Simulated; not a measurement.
PBE against CCSD(T) for NaF. Each level is taken at its own relaxed geometries (where no basis is named, def2-TZVP; correlated levels with the program's default frozen cores; DFT functionals carry a dispersion term only where D3 is named).

The structure compared is the lowest at CCSD(T) among those that both levels reach and that pass the checks made (modes over 15 cm⁻¹, clear bonding, no singlet with degenerate open orbitals and, where defined, T1 under 0.022 for singlets or 0.03 for open shells and <S²> within 0.1 of the pure value). Its geometry at CCSD(T):

```xyz
2

Na    -0.5217    -0.4115    -0.6934
F      0.5217     0.4115     0.6934
```
Charge 0, spin multiplicity 1.

```json
[
 {"quantity": "mean F–Na bond of the singlet (Å)", "HF/STO-3G": "1.753", "PBE": "1.940", "r2SCAN": "1.928", "PBE0": "1.922", "CAM-B3LYP": "1.915", "MP2/6-31G*": "1.898", "MP2": "1.926", "CCSD(T)": "1.921", "PBE − CCSD(T)": "+0.019"},
 {"quantity": "highest mode of the singlet (cm⁻¹)", "HF/STO-3G": "916", "PBE": "520", "r2SCAN": "539", "PBE0": "540", "CAM-B3LYP": "550", "MP2/6-31G*": "570", "MP2": "541", "CCSD(T)": "545", "PBE − CCSD(T)": "-25"}
]
```

Singlets are restricted at MP2/6-31G*, MP2, CCSD(T). Singlets are unrestricted at HF/STO-3G, PBE, r2SCAN, PBE0, CAM-B3LYP. CCSD(T) started from a stationary point reached with r2SCANh/def2-TZVP; MP2 started from a stationary point reached with r2SCANh/def2-TZVP. Multiplicity 3 is left out (a mode under 15 cm⁻¹ at CCSD(T)). Multiplicity 5 is left out (unconverged or unlike at the two levels, or too high above the lowest end found). 

CCSD(T) is a level with limits of its own, so these are differences from it and not errors. Differences are taken before rounding.
MP2/6-31G*, MP2, CCSD(T): Frozen core orbitals: 2, fewer than the noble-gas cores hold.
Bonds are judged by distance (1.2 times the sum of covalent radii, 1.32 for bridging hydrogen, 1.5 where pieces are held stiffly; atoms across a flat four-ring of two O, N, S or halogen bridges, and doubly bridged s-block atoms, are not joined).
